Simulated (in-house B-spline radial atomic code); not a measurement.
**Ionising Db with different functionals**

Computed with a radial B-spline atomic code at the basis-set limit: four-component Dirac-Coulomb Hamiltonian, Fermi nucleus of rms radius 5.95995 fm, spin-restricted, spherical fractional occupations for the functionals, and exact exchange of hybrids averaged over the configuration. The ionisation energy is the difference of two self-consistent energies, [Rn] 5f14 6d3 7s2 → [Rn] 5f14 6d2 7s2, without Breit or QED terms; ε is the level of the shell that loses the electron (mean over j). The electron is taken from both j subshells in proportion to 2j + 1, so the result is a j average, not the step between ground levels.

```json
{"method": "B97-1", "rung": "global hybrid", "ΔSCF (eV)": "6.50", "-ε(6d) (eV)": "3.76"}
{"method": "B3LYP", "rung": "global hybrid", "ΔSCF (eV)": "6.64", "-ε(6d) (eV)": "3.84"}
{"method": "HSE06", "rung": "range-separated hybrid", "ΔSCF (eV)": "?", "-ε(6d) (eV)": "?"}
{"method": "LC-wPBE", "rung": "range-separated hybrid", "ΔSCF (eV)": "?", "-ε(6d) (eV)": "?"}
```

Question: What does HSE06 give?

Answer: ΔSCF 6.59 eV, and -ε(6d) = 3.63 eV.

Question: What does LC-wPBE give?

Answer: ΔSCF 6.32 eV, and -ε(6d) = 6.32 eV.

Question: Among the functionals, which spreads more, the ΔSCF values or the orbital energies?

Answer: The orbital energies: ΔSCF values span about 0.32 eV and the orbital energies 2.69 eV; here energy differences depend much less on the functional than eigenvalues do.

Question: How do they compare with the NIST value?

Answer: NIST lists 6.8 eV ± 0.5 (tabulated theory, ground level to ground level). Errors run from -0.48 to -0.16 eV; all lie within about twice that uncertainty, so the table can't rank the methods.

Run times: 4 timed runs behind this took 6.5 to 39 s of wall time each, on one thread (processor not recorded).
